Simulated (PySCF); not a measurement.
Ga (SMILES [Ga]), doublet. Base run: HF/6-31G** in PySCF.

Input for PySCF:
```python
from pyscf import gto, scf

mol = gto.M(
    atom='''
Ga    0.00000000    0.00000000    0.00000000
''',
    basis='6-31g**',
    spin=1,
    verbose=3,
)

mf = scf.UHF(mol)
mf.kernel()
```

Each row names what was changed in the base input (with any setting that the change needs).

```tsv
change	ΔE vs base (eV)	<S^2>	SCF cycles
base	0.00	0.758	8
charge = 1; multiplicity = 3	___	___	8
charge = 1; multiplicity = 1	5.57	0.000	6
charge = 2; multiplicity = 2	24.16	0.750	7
charge = -1; multiplicity = 1	1.48	0.000	7
charge = 0; multiplicity = 6	21.67	8.751	8
reference = restricted open-shell	___	0.750	7
charge = 0; multiplicity = 4	3.07	3.752	8
```

Q: Some entries are withheld; supply them.

A: 
- charge = 1; multiplicity = 3, ΔE vs base (eV): 9.94
- charge = 1; multiplicity = 3, <S^2>: 2.001
- reference = restricted open-shell, ΔE vs base (eV): 0.07

Open shells are given as the SCF converged; they aren't shown to be the lowest states, and a large step between rows can be another state.

All states are at the same geometry, so the differences are vertical. Another spin state of an ion may lie lower. Anions depend strongly on diffuse functions, and one that lies above the neutral species isn't bound at this level. A row whose <S^2> is well above S(S+1) is a mixture of spin states.
